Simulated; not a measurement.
Species: the osmium ion Os21+. Configuration: [Kr] 4d10 4f9.

All-electron calculation, Dirac Kohn-Sham, exchange-only PBE, spin-unpolarised, spherical densities, finite nucleus; open shells fill j = l - 1/2 first; Fermi nuclear charge, rms radius 5.4126 fm. Program: a radial shooting solver on a logarithmic mesh with Libxc functionals.

Energy parts (eV):
part                   energy
total              -465242.69
kinetic             528475.80
electron-nucleus  -1134188.82
Hartree             149063.91
exchange             -8593.58

Orbitals (lengths in bohr, moments of r in powers of bohr; <r^-3> diverges for s and p1/2):
orbital  occ.  eigenvalue (eV)  <r^-3>  small-component weight
1s1/2       2        -74306.66       -                8.26e-02
2s1/2       2        -13399.65       -                1.88e-02
2p1/2       2        -12856.55       -                1.89e-02
2p3/2       4        -11325.01   17920                1.69e-02
3s1/2       2        -3549.337       -                6.24e-03
3p1/2       2        -3305.943       -                6.18e-03
3p3/2       4        -2971.255    4109                5.63e-03
3d3/2       4        -2562.748   713.1                5.51e-03
3d5/2       6        -2490.229   600.6                5.36e-03
4s1/2       2        -1168.347       -                2.17e-03
4p1/2       2        -1065.256       -                2.09e-03
4p3/2       4        -981.9021    1033                1.89e-03
4d3/2       4        -811.7773   163.7                1.72e-03
4d5/2       6        -795.6052   135.8                1.67e-03
4f5/2       6        -578.7584   30.25                1.38e-03
4f7/2       3        -575.0521   29.03                1.36e-03

The highest occupied level is 4f7/2 at -575.05 eV. The density falls to 0.001 e/bohr^3 at r = 1.46 bohr. For comparison, the ionisation energy in NIST's Atomic Spectra Database is 620 eV (theoretical). In exact Kohn-Sham theory the highest level is minus the ionisation energy, but local and semilocal functionals leave it too shallow, through self-interaction and a potential that decays too fast; potentials with the right tail come closer. Summed over all electrons, <r^2> = 7.316 bohr^2, which gives a Langevin (diamagnetic) susceptibility term of -5.79 x 10^-6 cm^3/mol. The electron density at the nucleus is 1.673e+06 e/bohr^3.

Beside tabulated values, note that spin-unpolarised runs miss the spin-polarisation part of the exchange energy of open shells.

Time and hardware: the calculation behind this took 0.12 s on one thread (processor not recorded).
